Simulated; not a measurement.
`C[O][Al]([OH])[F]` + `CB[TeH]` → `CB[Te]C` + `[OH][Al]([OH])[F]`  (substitution at a C–O bond)

Isolated molecules relaxed with PBE0-D4/def2-TZVP; ΔE leaves out vibrations. CCSD(T)/CBS adds triple-zeta CCSD(T) − MP2 to the extrapolated MP2 energy (def2 sets, frozen cores). This one scheme is used for every species. Functionals use def2-TZVPP. B3LYP here is the variant with VWN-RPA as its local correlation; programs differ in this. def2 core potentials past Kr. For Te outer-core shells are correlated without core-valence functions, which leaves a few kJ/mol of doubt a bond. One conformer a species, not always the lowest.

```
  level  ΔE (kJ/mol)
ωB97X-V        -59.2
  B3LYP        -56.8
```

Q: What does CCSD(T)/CBS give? (Estimate.)

A: Computed: -73.4 kJ/mol. The listed levels differ from it by 14.2, 16.6 kJ/mol.

Largest T1 diagnostic among the species: 0.013.

The D4 term adds −4.0 kJ/mol with B3LYP and −2.1 kJ/mol with PBE0; it sums over pairs of atoms, weighted by their polarisabilities, and B3LYP, whose exchange is more repulsive, gets the larger term. In def2-TZVPP, CCSD(T) changes the Hartree–Fock value by −23.2 kJ/mol (the triples alone add −3.9 kJ/mol) and MP2 changes it by −33.7 kJ/mol.

CCSD(T)/CBS has its own doubt, a few kJ/mol and more with outer-core shells, so smaller differences from it don't rank the levels.

Wall-clock times of runs on species here (6 to 11 atoms): PBE0-D4/def2-TZVPP single point (4 runs), 2.5 to 4.1 s each on 2 to 4 threads; PBE0-D4/def2-TZVP vibrational analysis (3 runs), 79 s to 4 min each on 2 threads. They ran on Arm Neoverse V1 or Intel Xeon 6975P-C (where recorded). Some hosts were shared, and the program was a development build.
